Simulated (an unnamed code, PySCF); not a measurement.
Energy difference R1 → P1, each structure at its B3LYP-D3(BJ)/def2-TZVP stationary point, reached from a drawn start; harmonic modes at that level show minima.
R1, H2OTi (SMILES O.[Ti]) (charge 0, multiplicity 3):
```xyz
4

Ti     0.054     0.000    -1.834
O     -0.247     0.000     0.305
H      0.097     0.788     0.765
H      0.097    -0.788     0.765
```
P1, H2OTi (SMILES [OH][TiH]) (charge 0, multiplicity 3):
```tsv
atom	x (Å)	y (Å)	z (Å)
Ti	-0.2562	-0.4048	-0.7845
O	-0.5518	0.0350	0.9524
H	-0.2575	0.4666	1.7560
H	1.0654	-0.0968	-1.9239
```

```json
[
 {"level": "HF/def2-QZVPPD", "reaction energy (kJ/mol)": "-100.4", "cost": "-"},
 {"level": "SVWN5/def2-TZVPPD", "reaction energy (kJ/mol)": "-201.8", "cost": "×0.7"},
 {"level": "PBE-D3(BJ)/def2-TZVPPD", "reaction energy (kJ/mol)": "-201.9", "cost": "×1"},
 {"level": "PBE-D4/def2-TZVPPD", "reaction energy (kJ/mol)": "-200.7", "cost": "×1"},
 {"level": "BLYP-D3(BJ)/def2-TZVPPD", "reaction energy (kJ/mol)": "-196.2", "cost": "×0.9"},
 {"level": "revPBE/def2-TZVPPD", "reaction energy (kJ/mol)": "-206.2", "cost": "×2"},
 {"level": "revPBE-D4/def2-TZVPPD", "reaction energy (kJ/mol)": "-198.8", "cost": "×2"},
 {"level": "B3LYP/def2-TZVPPD", "reaction energy (kJ/mol)": "-178.5", "cost": "×0.9"},
 {"level": "B3LYP-D4/def2-TZVPPD", "reaction energy (kJ/mol)": "-174.6", "cost": "×0.9"},
 {"level": "M06-2X/def2-TZVPPD", "reaction energy (kJ/mol)": "-181.2", "cost": "-"},
 {"level": "CAM-B3LYP-D3(BJ)/def2-TZVPPD", "reaction energy (kJ/mol)": "-181.3", "cost": "×0.6"},
 {"level": "CAM-B3LYP-D4/def2-TZVPPD", "reaction energy (kJ/mol)": "-180.3", "cost": "×0.6"},
 {"level": "wB97X-V/def2-TZVPPD", "reaction energy (kJ/mol)": "-190.5", "cost": "×3"},
 {"level": "MP2/def2-SVPD", "reaction energy (kJ/mol)": "-164.4", "cost": "-"},
 {"level": "MP2/def2-TZVPPD", "reaction energy (kJ/mol)": "-173.2", "cost": "-"},
 {"level": "CCSD/def2-TZVPPD", "reaction energy (kJ/mol)": "-143.3", "cost": "-"},
 {"level": "CCSD/def2-QZVPPD", "reaction energy (kJ/mol)": "-143.7", "cost": "-"},
 {"level": "CCSD(T)/def2-SVPD", "reaction energy (kJ/mol)": "-143.3", "cost": "×0.8"},
 {"level": "CCSD(T)/def2-QZVPPD", "reaction energy (kJ/mol)": "-148.7", "cost": "×10*"},
 {"level": "CCSD(T)/CBS(def2-TZVPPD, def2-QZVPPD)", "reaction energy (kJ/mol)": "-149.8", "cost": "×20*"}
]
```

P less R. No zero-point or thermal terms; open shells are unrestricted; no spin–orbit coupling. One arrangement of each flexible species, with no search for the lowest. No counterpoise correction. The spin states of the d-block species are the ones drawn and need not be the lowest.

Correlated levels freeze the cores. CBS: X⁻³ extrapolation of the correlation energy, Hartree–Fock from the larger set.

Doubts at one or more of the structures used: a spin-contaminated determinant (HF/def2-QZVPPD, MP2/def2-SVPD, MP2/def2-TZVPPD, CCSD/def2-TZVPPD, CCSD/def2-QZVPPD, CCSD(T)/def2-SVPD, CCSD(T)/def2-QZVPPD, CCSD(T)/CBS(def2-TZVPPD, def2-QZVPPD)); T1 above 0.05 (CCSD/def2-TZVPPD, CCSD/def2-QZVPPD, CCSD(T)/def2-SVPD, CCSD(T)/def2-QZVPPD, CCSD(T)/CBS(def2-TZVPPD, def2-QZVPPD)).

Run with the unnamed code (Gaussian orbitals); PySCF for M06-2X and the D3/D4 terms. No computed number here is a measurement.

Costs are rough ratios of core time to PBE/def2-TZVPPD (about 100 s over the structures, on one shared machine); a dash marks a level with no comparable run of its own. A star marks coupled-cluster runs past 200 virtual orbitals, where the program's memory plan changes under this machine's limit, so their costs aren't comparable with smaller runs.

The unnamed code is a program for electronic structure.
